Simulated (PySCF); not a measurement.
A side-by-side comparison of computed properties.

First species: C5H5ClF4.
Atom-mapped SMILES: `[F:1][CH2:2]/[CH:3]=[CH:4]/[C@H:5]([Cl:6])[C:7]([F:8])([F:9])[F:10]` (hydrogens: H11, H12 on C2; H13 on C3; H14 on C4; H15 on C5)

Second species: C4H11F3OSi2.
SMILES with atom numbers: `[CH3:1][C:2]([CH3:3])([O:4][SiH2:5][SiH3:6])[C:7]([F:8])([F:9])[F:10]` (hydrogens: H11, H12, H13 on C1; H14, H15, H16 on C3; H17, H18 on Si5; H19, H20, H21 on Si6)

Geometry (GFN2-xTB, Å), atoms numbered from 1 in this order:
```
atom  x, y, z in Å
C1    -1.5124   -1.5927    0.0168
C2    -0.9616   -0.1647    0.0703
C3    -1.6847    0.7556   -0.9148
O4     0.4001   -0.2131   -0.1999
Si5    1.6379    0.8133    0.0951
Si6    3.2794   -0.2892   -1.0656
C7    -1.1819    0.3782    1.4895
F8    -0.8203    1.6629    1.6158
F9    -2.4737    0.3180    1.8536
F10   -0.4948   -0.3057    2.4119
H11   -2.5763   -1.6036    0.2370
H12   -1.3425   -1.9953   -0.9776
H13   -0.9876   -2.2151    0.7381
H14   -1.2665    1.7580   -0.8618
H15   -1.5456    0.3715   -1.9217
H16   -2.7466    0.7966   -0.6858
H17    1.2900    2.1629   -0.3787
H18    1.8541    0.9704    1.5382
H19    2.9924   -0.4913   -2.4913
H20    4.5036    0.5140   -1.0085
H21    3.6282   -1.6133   -0.5403
```

Levels: PBE0/pcSseg-1 for dipole moment, HOMO energy, LUMO energy and HOMO–LUMO gap; GFN2-xTB for rotational constant A and rotational constant C. Geometries: GFN2-xTB. Each structure is a single optimised conformer of the isolated species, non-relativistic unless stated. Electronic properties by PySCF.

Dipoles, sizes and rotational constants follow the conformer. The torsions of the flexible species, by atom-mapped SMILES:
- `[F:1][CH2:2]/[CH:3]=[CH:4]/[C@H:5]([Cl:6])[C:7]([F:8])([F:9])[F:10]`: F1–C2–C3–C4 0°, C3–C4–C5–Cl6 -113°, C4–C5–C7–F8 180°
- `[CH3:1][C:2]([CH3:3])([O:4][SiH2:5][SiH3:6])[C:7]([F:8])([F:9])[F:10]`: C1–C2–O4–Si5 -160°, C2–O4–Si5–Si6 -173°, C1–C2–C7–F8 -175°

```csv
property,column X,column Y
dipole moment,1.72 D,3.79 D
HOMO energy,-8.33 eV,-8.22 eV
LUMO energy,-0.19 eV,-0.98 eV
HOMO–LUMO gap,8.14 eV,7.24 eV
rotational constant A,1.733 GHz,1.619 GHz
rotational constant C,0.523 GHz,0.532 GHz
```

**Question.** Which column belongs to which species?

**Answer.** Column X is the second species and column Y the first. The first has 15 atoms and 88 electrons, the second 21 and 98.

**Question.** How does each property change from the first species to the second?

**Answer.** dipole moment -2.07 D; HOMO energy -0.11 eV; LUMO energy +0.79 eV; HOMO–LUMO gap +0.90 eV; rotational constant A +0.114 GHz; rotational constant C -0.009 GHz.

On the first: A dipole of 3.79 D is allowed in C1, and pure rotational transitions are dipole-allowed. The dipole equals about 12.7 × 10⁻³⁰ C·m (1 D = 3.33564 × 10⁻³⁰ C·m).

On the second: The dipole matches unit charges of opposite sign 0.36 Å apart (1 e·Å = 4.8032 D).

Run times: of two timed runs behind this (PBE0/pcSseg-1 NMR shielding; inputs of 15 to 21 atoms), the shorter took 52 s of wall time and the longer 75 s, on one thread of Arm Neoverse N1 or Arm Neoverse V2. The hosts were shared, so the times are rough.
